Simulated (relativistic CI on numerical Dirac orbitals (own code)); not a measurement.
Radial Dirac CI calculation of Ra2+.

Command:

```sh
python run_levels.py task.json out
```

Input:

```
atom Ra  Z=88  charge=2  electrons=86
nucleus A=226  rms_radius_fm=5.7211
hamiltonian dirac-coulomb  breit=on  qed=on  c_scale=1
orbitals kli  potential=per-configuration
slater_scale 1
correlation none
mixing on
grid step=0.0125 r_max=86.5
scf mixing=0.4 start=green max_iterations=150 tolerance=1e-10 node_fill=0.05
configurations
  [Xe] 4f14 5d10 6s2 6p6
end
```

Output:

```
SCF 1: [Xe] 4f14 5d10 6s2 6p6
 iter      energy (Ha)   residual   last orbital (Ha)
    1    -24987.335338   2.92e+00     -1.87829
    2    -25023.531139   9.87e-01     -1.26490
    3    -25027.063707   3.06e-01     -1.12648
    4    -25027.337207   1.13e-01     -1.18604
    5    -25027.351726   2.46e-02     -1.16691
    6    -25027.349930   6.87e-03     -1.15815
    7    -25027.351193   8.14e-04     -1.16086
    8    -25027.351057   1.85e-04     -1.16055
    9    -25027.351080   4.94e-05     -1.16059
   10    -25027.351086   1.20e-06     -1.16061
   11    -25027.351086   2.70e-07     -1.16061
   12    -25027.351086   4.50e-09     -1.16061
   13    -25027.351086   7.54e-10     -1.16061
   14    -25027.351086   8.68e-12     -1.16061
orbital energies (Ha): 5s -9.4214  5p1/2 -7.4767  5p3/2 -6.0579  5d3/2 -3.2367  5d5/2 -3.0366  6s -1.8804  6p1/2 -1.3675  6p3/2 -1.1606
configuration averages (Ha): Dirac-Coulomb, Breit, QED
  6p6                         -25027.351086   31.932846   22.268009
levels: no., configuration, term, J, E (cm-1), weight
   1 6p6                    1S   0                0.0  1.00
lowest total energy -24973.150231 Ha
end: converged
```

Against the reference input this run has: SCF tolerance 1e-10. The reference run ends at -24973.150231 Ha with Breit and QED terms. The change (SCF tolerance 1e-10) leaves the energy and the levels as they were.
